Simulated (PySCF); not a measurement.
Bromotrifluoromethane, CBrF₃, SMILES FC(F)(F)Br (B3LYP/def2-SVP optimised geometry):

```
5

F      0.878    -0.326     0.000
C     -0.448    -0.326     0.000
F     -0.878    -0.927    -1.100
F     -0.877     0.927     0.000
Br    -1.115    -1.260     1.576
```

Calculation: B3LYP/def2-TZVP (PySCF 2.14.0).

**Question.** What are the frontier orbital energies and the dipole moment?

**Answer.** HOMO-2 -11.09 eV, HOMO-1 -8.91 eV, HOMO -8.91 eV, LUMO -1.38 eV, LUMO+1 2.50 eV; dipole moment 0.38 D.

On the same geometry PySCF with PBE/def2-TZVP gives HOMO-2 -9.76 eV, HOMO-1 -7.74 eV, HOMO -7.74 eV, LUMO -2.04 eV, LUMO+1 1.92 eV; dipole moment 0.19 D.

Meta-Löwdin charges at B3LYP/def2-TZVP: F1 -0.24, C2 0.76, F3 -0.24, F4 -0.24, Br5 -0.03.
